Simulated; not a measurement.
A nudged elastic band was laid between two geometries of C2H10OSi3 (16 atoms, charge 0, multiplicity 1).

Theory: RKS PBE0-D4/STO-3G.

```
movable images  : 5
climbing image  : yes
spring          : 5.0 eV/Å²
optimiser       : quadratic models (default)
start path      : through a guess of the saddle point
force threshold : 0.05 eV/Å
iteration limit : 60
end points      : relaxed
```

First end point:

```xyz
16
Properties=species:S:1:pos:R:3
Si 0.579 -1.135 2.339
Si 0.922 0.364 0.689
O 1.383 -0.386 -0.818
C 0.180 -0.651 -1.594
C -0.771 0.590 -1.757
Si -0.904 1.421 -0.070
H 1.762 -1.916 2.612
H 0.207 -0.459 3.560
H -0.489 -2.048 2.007
H 2.037 1.217 1.044
H 0.521 -0.994 -2.591
H -0.415 -1.486 -1.156
H -1.736 0.252 -2.154
H -0.336 1.279 -2.490
H -2.140 1.070 0.592
H -0.825 2.859 -0.168
```

Last end point:

```xyz
16
Properties=species:S:1:pos:R:3
Si 0.640 -1.177 2.252
Si 0.817 0.395 0.657
O 1.091 -0.412 -0.974
C -0.106 -0.691 -1.939
C -0.862 0.656 -1.903
Si -0.979 1.436 -0.155
H 1.819 -2.010 2.279
H 0.493 -0.558 3.548
H -0.506 -2.021 2.013
H 2.008 1.195 0.858
H 1.582 -1.292 -0.911
H -0.738 -1.360 -1.284
H -1.873 0.485 -2.299
H -0.388 1.401 -2.560
H -2.173 1.056 0.564
H -0.848 2.875 -0.100
```

Which bonds break or form, and what moves?

Bonds broken: C4–H11. Bonds formed: O3–H11.

Give the energies along the band, and the barrier.

It converged. The highest image is number 4 of 0 to 6, 4.69 eV above the first end and 0.57 eV above the last; the last end lies 4.12 eV above the first. Neighbouring images differ by up to 2.2 eV, so the band resolves the path poorly. A vibrational analysis at the climbing image gives one clearly imaginary mode, 1358i cm⁻¹: a first-order saddle point. The orbitals stay closed-shell, which can raise the energy where a bond breaks towards radicals; this wasn't checked here. Limits of this set-up: minimal basis.

| image | path coordinate (Å) | energy (eV) | C4–H11 (Å) | O3–H11 (Å) |
| --- | --- | --- | --- | --- |
| 0 | 0.00 | 0.00 | 1.11 | 2.06 |
| 1 | 0.49 | 0.04 | 1.11 | 2.04 |
| 2 | 0.99 | 0.84 | 1.11 | 1.80 |
| 3 | 1.48 | 3.08 | 1.19 | 1.44 |
| 4 | 1.97 | 4.69 | 1.53 | 1.09 |
| 5 | 2.39 | 4.26 | 1.90 | 1.01 |
| 6 | 2.82 | 4.12 | 2.07 | 1.01 |

What is the geometry of the highest image?


```xyz
16
Properties=species:S:1:pos:R:3
Si 0.628 -1.193 2.268
Si 0.864 0.398 0.699
O 1.182 -0.305 -0.940
C -0.050 -0.679 -1.772
C -0.877 0.617 -1.892
Si -0.930 1.433 -0.162
H 1.812 -2.015 2.355
H 0.414 -0.580 3.557
H -0.498 -2.047 1.981
H 1.999 1.245 1.008
H 1.350 -1.226 -1.490
H -0.646 -1.337 -1.090
H -1.893 0.381 -2.233
H -0.443 1.322 -2.616
H -2.148 1.094 0.535
H -0.787 2.871 -0.164
```

The band took 11 iterations and about 2.8 core-minutes.

Time of the run: 2.9 min on 1 thread of Intel(R) Xeon(R) 6975P-C (Granite Rapids), with other jobs on the host, peak memory 0.16 GiB.
